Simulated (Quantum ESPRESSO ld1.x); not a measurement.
All-electron atom: Th in [Rn] 6d1 7s2 7f1 (not the ground configuration). Calculated with ld1.x of Quantum ESPRESSO 7.5: scalar-relativistic Kohn-Sham, LDA (Slater exchange, Perdew-Zunger correlation), spin-polarised, spherical densities, point nucleus; open shells are filled with parallel spins first.

Normalised radial functions P(r) = r R(r), r in bohr:

r	6p down	7s down	6d up
0.003089	0.0119	0.0436	0.0001
0.004472	0.0211	0.0482	0.0004
0.00654	0.0371	0.0476	0.0010
0.009563	0.0627	0.0372	0.0026
0.01398	0.0991	0.0124	0.0067
0.02045	0.1400	-0.0263	0.0164
0.0299	0.1620	-0.0645	0.0370
0.04373	0.1204	-0.0682	0.0737
0.06394	-0.0201	-0.0057	0.1205
0.0935	-0.1924	0.0869	0.1397
0.1367	-0.1774	0.0769	0.0646
0.1999	0.1297	-0.0803	-0.1079
0.2894	0.3109	-0.1283	-0.1976
0.4232	-0.0706	0.0977	-0.0132
0.6189	-0.4716	0.1859	0.2768
0.905	-0.0448	-0.1425	0.2270
1.323	0.7152	-0.3048	-0.2158
1.935	0.8188	0.1060	-0.6085
2.83	0.3959	0.5625	-0.6232
4.138	0.0870	0.5408	-0.3664
6.051	0.0071	0.2284	-0.1186
8.848	0.0001	0.0396	-0.0178
12.81	0.0000	0.0024	-0.0010
18.73	0.0000	0.0000	0.0000
27.39	0.0000	0.0000	0.0000
40.05	0.0000	0.0000	0.0000
58.57	0.0000	0.0000	0.0000
85.64	0.0000	0.0000	0.0000

6p down: eigenvalue -29.229 eV, 4 radial nodes at r = 0.0613, 0.174, 0.404, 0.924 bohr, <r> = 1.86 bohr, 90 % of the charge inside 2.67 bohr. 7s down: eigenvalue -8.763 eV, 6 radial nodes at r = 0.0160, 0.0654, 0.168, 0.369, 0.789, 1.80 bohr, <r> = 3.73 bohr, 90 % of the charge inside 5.33 bohr. 6d up: eigenvalue -8.516 eV, 3 radial nodes at r = 0.160, 0.430, 1.12 bohr, <r> = 2.85 bohr, 90 % of the charge inside 4.27 bohr.

Time and hardware: the run behind this took 1.1 s of wall time on one thread (processor not recorded).
